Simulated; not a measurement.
`COC(F)C(F)F` and `COC(F)F` differ in one atom or group.

PBE0-D4/def2-TZVP geometries, multiplicity 1. Each molecule was computed in one conformer, which needn't be the lowest.

```json
{"property": "size of the dipole moment (PBE/def2-TZVPP) / D", "`COC(F)C(F)F`": "3.18"}
{"property": "zero-point energy (PBE0-D4/def2-TZVP) / kJ/mol", "`COC(F)C(F)F`": "227.0"}
{"property": "HOMO energy (B3LYP/def2-TZVPP) / eV", "`COC(F)C(F)F`": "-8.63"}
{"property": "HOMO energy (ωB97M-V/def2-TZVPP) / eV", "`COC(F)C(F)F`": "-11.29"}
{"property": "HOMO energy (PBE0/def2-TZVPP) / eV", "`COC(F)C(F)F`": "-8.86"}
{"property": "HOMO–LUMO gap (B3LYP/def2-TZVPP) / eV", "`COC(F)C(F)F`": "9.50"}
```

Question: Give the same properties after the change, and the shifts. (Best estimate.)

Answer: The calculation gave: 
```tsv
property	`COC(F)F`	shift
size of the dipole moment (PBE/def2-TZVPP) / D	2.66	-0.52
zero-point energy (PBE0-D4/def2-TZVP) / kJ/mol	172.5	-54.5
HOMO energy (B3LYP/def2-TZVPP) / eV	-8.70	-0.07
HOMO energy (ωB97M-V/def2-TZVPP) / eV	-11.37	-0.08
HOMO energy (PBE0/def2-TZVPP) / eV	-8.93	-0.07
HOMO–LUMO gap (B3LYP/def2-TZVPP) / eV	9.68	0.18
```

With PBE0 the HOMO falls by 0.07 eV and the LUMO rises by 0.14 eV, so the gap widens by about 0.21 eV. PBE moves the HOMO by -0.05 eV and ωB97M-V by -0.08 eV. The zero-point energy changes by -54.5 kJ/mol with -9 modes. Dipoles are sizes alone; their direction can turn.

B3LYP here is the variant with VWN-RPA as its local correlation; programs differ in this.

Positive LUMOs are unbound, so they and the gaps depend on the basis.

Wall-clock times of runs on species here (9 to 12 atoms): PBE0-D4/def2-TZVPP single point (2 runs), 2.2 to 2.4 s each on 2 to 8 threads; PBE0-D4/def2-TZVP vibrational analysis (2 runs), 47 s to 2.2 min each on 2 to 8 threads, plus one NVIDIA H100 GPU for one of the runs. They ran on AMD EPYC 7R13 or Arm Neoverse V2. The hosts and some GPUs were shared, so the times are rough. The program was a development build.
